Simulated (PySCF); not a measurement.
Predicted microwave data (PySCF, PBE0-D3(BJ)/def2-SVP geometry optimisation, gas phase) for one isomer of C3H5F3O:

```
Rotational constants : A = 5062, B = 1460, C = 1443 MHz
Dipole components    : |μa| = 1.16 D, |μb| = 1.04 D, |μc| = 1.23 D
Inertial defect      : -95.79 u·Å²
κ                    : -0.99
```

Question: Which candidate fits, each taken in the one conformer that was computed?
A. `[CH3:1][O:2][C@H:3]([F:4])[CH:5]([F:6])[F:7]` with C1–O2–C3–F4 -71°, O2–C3–C5–F6 -70°
B. `[OH:1][CH2:2][CH2:3][C:4]([F:5])([F:6])[F:7]` with H–O1–C2–C3 -69°, O1–C2–C3–C4 -176°
C. `[CH3:1][C@H:2]([OH:3])[C:4]([F:5])([F:6])[F:7]` with C1–C2–O3–H 179° (CF3CH(OH)CH3)
D. `[CH3:1][O:2][CH2:3][C:4]([F:5])([F:6])[F:7]` with C1–O2–C3–C4 -76°
E. `[CH3:1][CH2:2][O:3][C:4]([F:5])([F:6])[F:7]` with C1–C2–O3–C4 -178°

Answer: B. It is OCCC(F)(F)F. The candidates at the same level (rigid rotor, commonest isotopes):

| SMILES | A (MHz) | B (MHz) | C (MHz) | μa (D) | μb (D) | μc (D) | Δ (u·Å²) | point group | rotor |
| --- | --- | --- | --- | --- | --- | --- | --- | --- | --- |
| COCC(F)(F)F | 4604 | 1867 | 1788 | 1.33 | 0.08 | 1.33 | -97.83 | C1 | near-prolate asymmetric top |
| OCCC(F)(F)F | 5062 | 1460 | 1443 | 1.16 | 1.04 | 1.23 | -95.79 | – | – |
| CO[C@H](F)C(F)F | 3958 | 1914 | 1636 | 1.67 | 0.26 | 1.84 | -82.77 | C1 | asymmetric top |
| C[C@H](O)C(F)(F)F | 3545 | 2429 | 1988 | 0.78 | 0.04 | 1.29 | -96.44 | C1 | asymmetric top |
| CCOC(F)(F)F | 5057 | 1650 | 1618 | 2.42 | 0.85 | 0.00 | -93.88 | near Cs | – |

`CO[C@H](F)C(F)F` has B 31 % too high; `COCC(F)(F)F` has B 28 % too high; `C[C@H](O)C(F)(F)F` has B 66 % too high; `CCOC(F)(F)F` has B 13 % too high. No structure here is proved a minimum.

Cost: 5 timed runs behind this (PBE0-D3(BJ)/def2-SVP geometry optimisation; inputs of 12 atoms) needed 26 to 56 s of wall time each (median 40 s), on one thread of various Arm Neoverse and Intel Xeon processors (where recorded). Some hosts were shared, so the times are rough.
